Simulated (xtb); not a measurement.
C3H7O, doublet, geometry from GFN2-xTB.

Input for xtb:
```
$ xtb mol.xyz --gfn 2 --uhf 1 --json

# file mol.xyz
11

O     -0.05892672     1.35633054    -0.11322781
C     -0.02863471     0.02565496     0.35439911
H      0.82063304     1.73921461    -0.02733603
H      0.14012484     0.02515463     1.45324908
C     -1.32028118    -0.61414156     0.06029069
C      1.14796001    -0.75883329    -0.27258888
H      1.05098018    -0.75215105    -1.35533659
H     -2.03739428    -0.10086714    -0.54501858
H      2.09748678    -0.30189391     0.00291482
H     -1.53264840    -1.58991250     0.44633478
H      1.13796680    -1.78626957     0.07840942
```

**Question.** What does this run give for the total energy, dipole moment, partial charges in atom order?

**Answer.** 
```json
{
  "total_energy": "-13.959479 Ha",
  "dipole_moment": "2.20 D",
  "partial_charges_in_atom_order": "O1 -0.44, C2 0.13, H3 0.28, H4 0.03, C5 -0.12, C6 -0.12, H7 0.05, H8 0.06, H9 0.04, H10 0.04, H11 0.04"
}
```
